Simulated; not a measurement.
`CC([SiH3])BF` and `C[CH]([AlH2])BF` differ in one atom or group.

PBE0-D4/def2-TZVP geometries, multiplicity 1. Each molecule was computed in one conformer, which needn't be the lowest.

```csv
property,`CC([SiH3])BF`
LUMO energy (ωB97M-V/def2-TZVPP) / eV,1.11
HOMO energy (ωB97M-V/def2-TZVPP) / eV,-10.64
HOMO energy (PBE0/def2-TZVPP) / eV,-8.40
HOMO–LUMO gap (ωB97M-V/def2-TZVPP) / eV,11.75
HOMO energy (PBE/def2-TZVPP) / eV,-7.05
HOMO–LUMO gap (PBE/def2-TZVPP) / eV,5.30
```

Question: What does the change do to each property? (Estimate.)

Answer: Computed: 
| property | `C[CH]([AlH2])BF` | shift |
| --- | --- | --- |
| LUMO energy (ωB97M-V/def2-TZVPP) / eV | -0.12 | -1.23 |
| HOMO energy (ωB97M-V/def2-TZVPP) / eV | -9.94 | 0.70 |
| HOMO energy (PBE0/def2-TZVPP) / eV | -7.77 | 0.63 |
| HOMO–LUMO gap (ωB97M-V/def2-TZVPP) / eV | 9.82 | -1.93 |
| HOMO energy (PBE/def2-TZVPP) / eV | -6.55 | 0.50 |
| HOMO–LUMO gap (PBE/def2-TZVPP) / eV | 4.01 | -1.29 |

With PBE0 the HOMO rises by 0.63 eV and the LUMO falls by 0.96 eV, so the gap narrows by about 1.59 eV. PBE moves the HOMO by 0.50 eV and ωB97M-V by 0.70 eV.

Positive LUMOs are unbound, so they and the gaps depend on the basis.

Wall times of runs on species here (12 to 13 atoms): PBE0-D4/def2-TZVPP single point (2 runs), 2.3 to 3.2 s each; B97M-V/def2-TZVPP single point, 6 s; PBE0-D4/def2-TZVP relaxation (2 runs), 30 to 33 s each; PBE0-D4/def2-TZVP vibrational analysis, 2.5 min. They ran on 4 threads of AMD EPYC 7R13 or Intel Xeon 6975P-C. The hosts were shared, and the program was a development build.
